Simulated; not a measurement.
Saddle point of CH₈BNO₂, closed shell (CH₆BNO₂ ([CH3][NH][B]([OH])[OH]) + H₂ → BH₃O₂ ([OH][BH][OH]) + CH₅N ([CH3][NH2]) (still joined by a long B–N bond); bonds formed: B1–H7, N2–H6; bonds broken: H6–H7; bonds weakened to dative contacts: B1–N2), PBE0-D4/def2-TZVP structure:

B1  (-0.053, 0.881, -0.394)
N2  (-0.291, -0.162, 0.754)
C3  (-0.067, -1.572, 0.520)
O4  (0.214, 0.457, -1.695)
O5  (-0.916, 1.952, -0.222)
H6  (0.778, 0.570, 0.851)
H7  (1.295, 1.239, 0.226)
H8  (-1.109, 0.052, 1.309)
H9  (0.943, -1.717, 0.123)
H10  (-0.130, -2.135, 1.453)
H11  (-0.772, -1.997, -0.200)
H12  (0.957, -0.141, -1.775)
H13  (-0.848, 2.572, -0.950)
(Å)

Energies are electronic, without zero-point energy. Barriers and step energies count from the start structure reached by relaxing down the imaginary mode; all methods use the PBE0-D4 structures, on which another method's saddle can fall below an end. Computed with an electronic-structure code (basis: def2-TZVPP, with def2-QZVPP for the basis limit); correlated methods freeze the cores. B3LYP uses VWN-RPA correlation. Extrapolation: Hartree–Fock as exp(−7.88 √X), correlation as X^−2.97.

| method | barrier (kJ/mol) | step energy (kJ/mol) |
| --- | --- | --- |
| SPW92 | ? | 21.0 |
| PBE-D4 | ? | 41.5 |
| BLYP-D4 | 205.9 | 55.3 |
| r2SCAN-D4 | 194.7 | 43.8 |
| B97M-V | 203.5 | 47.8 |
| PBE0-D4 | 193.9 | 38.2 |
| B3LYP-D4 | 213.2 | 51.1 |
| r2SCAN0-D4 | 202.3 | 40.8 |
| BHLYP-D4 | 228.1 | 47.7 |
| CAM-B3LYP-D4 | 213.9 | 45.5 |
| wB97X-V | 210.2 | 39.0 |
| wB97M-V | 209.4 | 41.9 |
| B2PLYP | 217.8 | 47.4 |
| PBE-QIDH | 205.5 | 35.6 |
| RPA on PBE | 214.6 | 37.1 |
| HF | ? | 62.3 |
| MP2 | 212.4 | 38.9 |
| CCSD | 223.0 | 39.1 |
| CCSD(T) | 215.0 | 37.6 |

Task: Fill in the withheld barriers. (An estimate is asked for; the value comes from the calculation.)

Result: Computed: SPW92 148.5; HF 271.8; PBE-D4 182.4 kJ/mol. Each is the energy of the saddle less that of the start structure, by the same method.

For comparison, the barrier by CCSD(T) at an estimated basis limit (MP2 extrapolated from triple and quadruple zeta, plus CCSD(T) − MP2 in triple zeta) is 216.1 kJ/mol.

T1 diagnostic: at most 0.012.

Labels in which every atom is bracketed show which atoms are joined, not bond orders.

For scale, one of the runs: CCSD(T)/def2-TZVPP, 267 basis functions, launched by `dft run in.yaml --threads 8 --pin off --events-out ev --progress --plain --max-ram 19148MiB`. The run took 69 s on 8 CPU threads of a Oxide Virtual Turin-like (shared host), with 7.4 GiB of host memory at its peak.
